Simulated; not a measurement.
Reactions of C₅H₁₁F₃Si, SMILES `CC(C)(C)C[Si](F)(F)F`.

Gas-phase electronic energies from the program, PBE0-D4/def2-TZVP geometries. CBS: MP2 limit from def2 TZ/QZ plus the TZ coupled-cluster correction, frozen cores. This one scheme is used for every species. Functionals use def2-TZVPP. Open shells (•) are unrestricted, without spin–orbit coupling. For Ge, Se outer-core shells are correlated without core-valence functions, which leaves a few kJ/mol of doubt a bond. Scalar relativity is left out up to krypton. Each species was taken in one conformer, which may not be the lowest.

```json
{"reaction": "`CC(C)(C)C[Si](F)(F)F` → `C[C](C)C`• + `[CH2][Si](F)(F)F`•", "B97M-V (kJ/mol)": "353", "LDA (SPW92) (kJ/mol)": "429", "CCSD(T)/def2-SVP (kJ/mol)": "377"}
{"reaction": "`CC(C)(C)C[Si](F)(F)F` + `O[SiH](O)O` → `O[SiH](O)O[Si](F)(F)F` + `CC(C)(C)C`", "B97M-V (kJ/mol)": "-131", "LDA (SPW92) (kJ/mol)": "-108", "CCSD(T)/def2-SVP (kJ/mol)": "-123"}
{"reaction": "`CC(C)(C)C[Si](F)(F)F` + H₂ → `C[Si](F)(F)F` + `CC(C)C`", "B97M-V (kJ/mol)": "-73", "LDA (SPW92) (kJ/mol)": "-58", "CCSD(T)/def2-SVP (kJ/mol)": "-57"}
{"reaction": "`CC(C)(C)C[Si](F)(F)F` + `[CH3][GeH]([NH2])[F]` → `[CH3][GeH]([F])[NH]C(C)(C)C` + `C[Si](F)(F)F`", "B97M-V (kJ/mol)": "8", "LDA (SPW92) (kJ/mol)": "7", "CCSD(T)/def2-SVP (kJ/mol)": "5"}
{"reaction": "`CC(C)(C)C[Si](F)(F)F` → `C[Si](F)(F)F` + `C=C(C)C`", "B97M-V (kJ/mol)": "77", "LDA (SPW92) (kJ/mol)": "117", "CCSD(T)/def2-SVP (kJ/mol)": "99"}
{"reaction": "`CC(C)(C)C[Si](F)(F)F` + `C[SeH]` → `C[Se][Si](F)(F)F` + `CC(C)(C)C`", "B97M-V (kJ/mol)": "-51", "LDA (SPW92) (kJ/mol)": "-46", "CCSD(T)/def2-SVP (kJ/mol)": "-39"}
```

**Question.** Give the CCSD(T)/CBS values in the same order. (Best estimate.)

**Answer.** The calculation gave: 378, -129, -64, 8, 83, -53 kJ/mol.

Largest T1 diagnostic: 0.012, for `[CH2][Si](F)(F)F`•.

Wall times of runs on species here (2 to 22 atoms): PBE0-D4/def2-TZVPP single point (14 runs), 0.05 to 15 s each on 2 to 6 threads, plus one NVIDIA H100 GPU for 4 of the runs; PBE0-D4/def2-TZVP vibrational analysis (11 runs), 0.15 s to 2.9 min each on 2 to 4 threads, plus one NVIDIA H100 GPU for one of the runs. They ran on various AMD EPYC, Arm Neoverse and Intel Xeon processors (where recorded). Some hosts and some GPUs were shared, and the program was a development build.
